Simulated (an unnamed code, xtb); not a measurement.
# C5H5BrCl2: 10 structures ranked

10 gas-phase structures of C5H5BrCl2, from a drawn sample of its isomers (lower ones may exist). Each was relaxed with GFN2-xTB; where two conformers were screened, the lower at r2SCAN-D4/def2-SVP//GFN2-xTB is listed:

A. `ClCC#CC[C@H](Cl)Br`, a singlet
B. `Cl/C=C1/C[C@@H]1[C@@H](Cl)Br`, a singlet
C. `C=C/C=C(/Br)C(Cl)Cl`, a singlet
D. `Cl[C@@H]1[C@@H](Cl)C12C[C@H]2Br`, a singlet
E. `ClCC1=C[C@@H](Br)[C@@H]1Cl`, a singlet
F. `ClC[C@@H]1C/C1=C(/Cl)Br`, a singlet
G. `C/C=C(Cl)\C(Br)=C/Cl`, a singlet
H. `C=C(C)C(Br)=C(Cl)Cl`, a singlet
I. `ClC(Cl)C1=CC[C@@H]1Br`, a singlet
J. `C=C(Cl)/C=C(/Br)CCl`, a singlet

Which do you expect lowest at r2SCAN-D4/def2-SVP//GFN2-xTB, and how would the others follow?

Calculated order at r2SCAN-D4/def2-SVP//GFN2-xTB: G (0.0), J (1.3), E (12.9), C (16.6), H (19.8), I (28.2), F (62.4), B (66.6), D (73.6), A (84.1) kJ/mol. Less than 1 kcal/mol parts G and J; E and C; C and H; F and B, so the order within those pairs means little.

Energies above the lowest of each column, in kJ/mol; the last columns are at r2SCAN-D4/def2-SVP geometries and were run for some of them only (a dash: not run or not comparable):

| structure | GFN2-xTB | HF/STO-3G | r2SCAN-D4/def2-SVP//GFN2-xTB | r2SCAN-D4/def2-SVP | CCSD(T)/def2-SVP + ΔMP2/def2-TZVPP |
| --- | --- | --- | --- | --- | --- |
| G | 0.0 | 67.5 | 0.0 | 0.0 | 3.3 |
| J | 18.4 | 69.5 | 1.3 | 0.7 | 0.0 |
| E | 13.9 | 0.0 | 12.9 | 12.0 | 16.4 |
| C | 43.1 | 96.9 | 16.6 | 15.2 | 14.0 |
| H | 6.8 | 91.0 | 19.8 | 18.1 | 18.4 |
| I | 18.4 | 28.4 | 28.2 | 27.8 | – |
| F | 37.2 | 80.6 | 62.4 | – | – |
| B | 48.2 | 108.8 | 66.6 | – | – |
| D | 34.2 | 74.0 | 73.6 | – | – |
| A | 61.2 | 76.0 | 84.1 | – | – |

CCSD(T)/def2-SVP + ΔMP2/def2-TZVPP puts J lowest of those it was run on, with G within 1 kcal/mol; HF/STO-3G picks E. CCSD(T)/def2-SVP + ΔMP2/def2-TZVPP orders those it was run on as J (0.0), G (3.3), C (14.0), E (16.4), H (18.4) kJ/mol. Less than 1 kcal/mol parts J and G; C and E; E and H, so the order within those pairs means little. Flexible structures stand in one conformer each, not always the lowest. Frequencies (GFN2-xTB) were run for C, E, G, H, J alone. ΔMP2 is the change of the MP2 energy from the smaller to the larger basis.

Over these structures GFN2-xTB departs from r2SCAN-D4/def2-SVP//GFN2-xTB by 15.7 kJ/mol on average once a common shift is removed. The r2SCAN-D4/def2-SVP//GFN2-xTB energy: about 2.7 s on a shared host (unnamed code, xtb 6.7.1).

Hardware used for the timed runs behind this: 4 threads of Arm Neoverse V1. The machines were shared, and the unnamed code was a development build.
